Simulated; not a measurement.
The titanium ion Ti5+, 17 electrons, occupied as [Ne] 3s2 3p5. All-electron calculation, scalar-relativistic Kohn-Sham, PBEsol, spin-unpolarised, spherical densities, finite nucleus; Fermi nuclear charge, rms radius 3.5921 fm. Program: a radial shooting solver on a logarithmic mesh with Libxc functionals.

Unscreened Slater integrals over Kohn-Sham orbitals (cm^-1).

integral    value
F0(3p,3p)  198750
F2(3p,3p)  100900
F0(3p,3s)  202530
G1(3p,3s)  135280
F0(3p,2p)  267910
F2(3p,2p)   54796
G0(3p,2p)   21925
G2(3p,2p)   22811
F0(3p,2s)  262830
G1(3p,2s)   16868
F0(3s,3s)  206680
F0(3s,2p)  273420
G1(3s,2p)   23368
F0(3s,2s)  269530
G0(3s,2s)   18679
F0(2p,2p)  692900
F2(2p,2p)  324890
F0(2p,2s)  643670
G1(2p,2s)  374990
F0(2s,2s)  611520

Derived for the open shells (J is the average intra-shell exchange parameter used in DFT+U). 3p: J = F2/5 = 20180 cm^-1.

Time and hardware: the run behind this took 0.07 s of wall time on one thread (processor not recorded).
